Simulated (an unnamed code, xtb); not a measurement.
One start, two levels: W(O)3 (intended: bonds W1–O2, W1–O3, W1–O4), every atom displaced at random, sigma 0.10 A.

```xyz
4

W      0.0168    -0.0467    -0.0711
O     -0.0061     0.7386    -1.5733
O      1.4427     0.3117     1.2131
O     -1.4534    -1.0036     0.4313
```
Charge 0, spin multiplicity 3.

With GFN2-xTB as run in xtb 6.7.1 the first stationary point (minimum) lies 13.8 kcal/mol below the start; the intended bonds are there; point group D3h.

Task: What does B3LYP (VWN5)/def2-TZVP with def2 ECPs, unrestricted as run in the unnamed code give from the same start?

Result: The same connectivity: the first stationary point (minimum) lies 7.19 kcal/mol below the start; the intended bonds are there; point group Cs.
Bond lengths (Å): W1–O2 1.721, W1–O3 1.897, W1–O4 1.721; angles (°): O2–W1–O3 116.5, O2–W1–O4 113.6, O3–W1–O4 116.5. Spin–orbit coupling is left out, which matters for heavy atoms. The multiplicity was held at 3; other spin states were not compared, and one may lie lower.
GFN2-xTB: This xTB method has no spin polarisation; the multiplicity only sets the occupations.
B3LYP (VWN5): <S²> = 2.01. Bonds are judged by distance (1.2 times the sum of covalent radii, 1.32 for bridging hydrogen, 1.5 where pieces are held stiffly; atoms across a flat four-ring of two O, N, S or halogen bridges, and doubly bridged s-block atoms, are not joined).
